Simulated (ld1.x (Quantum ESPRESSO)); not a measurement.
Building the TM potential for Al (Z = 13) (PBE, scalar-relativistic).

ld1.x (Quantum ESPRESSO) 7.5 input, shortened:

```
&input
   title='Al', zed=13., rel=1, dft='PBE', iswitch=3,
   config='[Ne] 3s2 3p1 3d-2'
 /
 &inputp
   pseudotype=2, tm=.true., lloc=0,
   nlcc=.true., rcore=0.50
 /
3
2P  2  1   6.00   0.00  0.55  0.55  0.0
3D  3  2  -2.00   0.15  1.00  1.00  0.0
2S  1  0   2.00   0.00  0.90  0.90  0.0
 &test
   configts(1)='2s2 2p6 3s2 3p1'
 /
```

Occupied shells without a wave of their own: 3p, 3s. They enter only through the test configuration that unscreens the potential, and ld1.x also counts them in the model core charge.

Results:

- Cutoffs needed: over 300 Ry and over 300 Ry (the cutoffs (Ry, on a coarse ladder) from which the occupation-weighted sum of valence levels, in a spherical-Bessel basis at the reference potential, stays within 10 and 1 mRy of its value at 400 Ry)
- Ghost test: no extra level below or beside the all-electron valence levels (p, d, s, f tested) (spherical-Bessel basis up to 400 Ry, 20 bohr box)
- Largest excitation error: -2894 meV (all-electron minus pseudo) for 2s2 2p6 3s0 3p0, out of 7 test configurations

ld1.x takes every shell without a wave as core, so the model core holds the 3p, 3s electrons as well and exchange and correlation see them twice. This cancels in the reference configuration, but the file is broken for other ones, and its errors say nothing about a proper core correction.

Generation and tests took about 2.3 s on one core of a shared server CPU.
